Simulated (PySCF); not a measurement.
Frontier orbitals and the lowest excitations

C5H7FSi2.
Geometry (GFN2-xTB, Å), atoms numbered from 1 in this order:
```
atom  x, y, z in Å
C1     4.6201    0.7434    0.1017
C2     3.4313    0.8489    0.2505
Si3    1.5961    0.9813    0.4615
Si4    0.6068   -0.8118   -0.6234
C5    -1.2298   -0.6859   -0.4191
C6    -2.4233   -0.5953   -0.2809
C7    -3.8544   -0.4544   -0.0943
F8    -4.1584    0.6688    0.6474
H9     5.6616    0.6576   -0.0259
H10    1.3515    1.0022    1.9105
H11    1.2152    2.2879   -0.0929
H12    0.8353   -0.8479   -2.0751
H13    0.9688   -2.1288   -0.0806
H14   -4.3637   -0.3432   -1.0601
H15   -4.2616   -1.3146    0.4523
```

Level of theory: TDDFT CAM-B3LYP/def2-SVPD, vertical, gas phase, core orbitals frozen in the response in PySCF 2.14.0, density-fitted response routines.

Kohn–Sham orbitals with the atoms that hold most of them (Löwdin shares over 4%, at most four atoms; ? is withheld):

| orbital | ε (eV) | atoms |
| --- | --- | --- |
| LUMO+2 | 0.75 | Si3 22%, Si4 20%, C2 9%, C1 8% |
| LUMO+1 | 0.71 | Si4 24%, Si3 22%, H12 8%, H13 8% |
| LUMO | ? | C5 20%, C6 18%, Si4 14%, Si3 10% |
| HOMO | -9.21 | ? |
| HOMO-1 | -9.43 | ? |
| HOMO-2 | -9.70 | C2 40%, C1 40%, Si3 8% |
| HOMO-3 | -9.99 | C5 22%, C6 22%, C2 21%, C1 20% |

**Question.** Which atoms hold the HOMO, and with what shares?

**Answer.** C2 (bonded to C and Si) 18%; C1 (bonded to C and H) 17%; C6 (bonded to 2 C) 13%; C5 (bonded to C and Si) 13%.

**Question.** Give the leading atoms of the HOMO-1.

**Answer.** C5 (bonded to C and Si) 37%; C6 (bonded to 2 C) 34%; C7 (bonded to C, F and 2 H) 8%; Si4 (bonded to C, Si and 2 H) 7%. By element: carbon 79% or more, silicon 7% or more.

**Question.** What is the LUMO energy, and the HOMO–LUMO gap?

**Answer.** ε(LUMO) = 0.32 eV; the gap is 9.53 eV (0.3503 hartree).

**Question.** The HOMO–LUMO gap is 9.53 eV. Where does the response calculation put the lowest singlet, and from which orbitals?

**Answer.** S1 is at 5.62 eV (f = 0.0000), 3.91 eV below the gap, made of HOMO-1→LUMO (81%). Its leading pair isn't HOMO and LUMO; the energies of that pair differ by 9.75 eV. 

**Question.** Give energy, strength and leading configuration of S1, S7 and S8, and follow the Löwdin shares of the leading atoms from the occupied to the empty orbital.

**Answer.** 
- S1 (5.62 eV, f 0.0000), HOMO-1→LUMO (81%): C5 37% → 20%, C6 34% → 18%
- S7 (6.95 eV, f 0.018), HOMO→LUMO+1 (83%): C2 18% → at most 8%, C1 17% → at most 8%, Si4 at most 14% → 24%, Si3 at most 14% → 22%
- S8 (7.24 eV, f 0.0003), HOMO-1→LUMO+1 (81%): C5 37% → at most 8%, C6 34% → at most 8%, Si4 7% → 24%, Si3 at most 7% → 22%

One conformer stands for the species.

Run time: the TDDFT CAM-B3LYP/def2-SVPD run behind this (15 atoms in its input) took 1.8 min on one thread of Arm Neoverse N1, with a peak memory of 1 GiB. The host was shared with other jobs.
